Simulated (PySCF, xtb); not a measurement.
B(F)2(Cl)(HOMe) (CH4BClF2O), SMILES OC.FB(Cl)F (of its parts, which are bonded in the computed structure), neutral, multiplicity 1.

Harmonic wavenumbers (cm⁻¹) from GFN2-xTB run with xtb at its own minimum, in rising order: 68, 154, 156, 234, 257, 295, 348, 395, 469, 557, 700, 997, 1026, 1047, 1130, 1158, 1252, 1393, 1441, 1458, 3007, 3020, 3046, 3411.

What does PBE-D3(BJ)/def2-SVP in PySCF give at its own minimum? (An estimate is asked for; the answer gives what the named calculation found.)

81, 167, 174, 255, 283, 333, 390, 433, 543, 589, 714, 1007, 1040, 1114, 1137, 1260, 1307, 1397, 1416, 1432, 2993, 3102, 3123, 3650. Paired by order, the mean absolute difference is 44 cm⁻¹ and the zero-point energies are 38.6 and 39.9 kcal/mol.
